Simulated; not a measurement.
Values are calculated unless marked as measured or tabulated.
Nd2+, 58 electrons, occupied as [Xe] 4f3 6s1 (not the ground configuration). Level of theory: Dirac Kohn-Sham, PBE, spin-unpolarised, spherical densities, finite nucleus; open shells fill j = l - 1/2 first; Fermi nuclear charge, rms radius 4.9123 fm (a radial shooting solver on a logarithmic mesh with Libxc functionals).

Spin-orbit splittings of the eigenvalues, e(l+1/2) - e(l-1/2), with zeta = 2 splitting/(2l+1) and mean radii in bohr:

shell,occ.,splitting (eV),zeta (eV),<r> j=l-1/2,<r> j=l+1/2
2p,6,520.0,346.7,0.08422,0.09064
3p,6,103.8,69.19,0.2557,0.2681
3d,10,22.43,8.971,0.2395,0.2433
4p,6,22.62,15.08,0.6225,0.6504
4d,10,4.018,1.607,0.6978,0.7076
4f,3,0.4588,0.1311,0.9767,0.9870
5p,6,3.335,2.223,1.604,1.683

The calculation behind this took 0.16 s of wall time on one thread (processor not recorded).
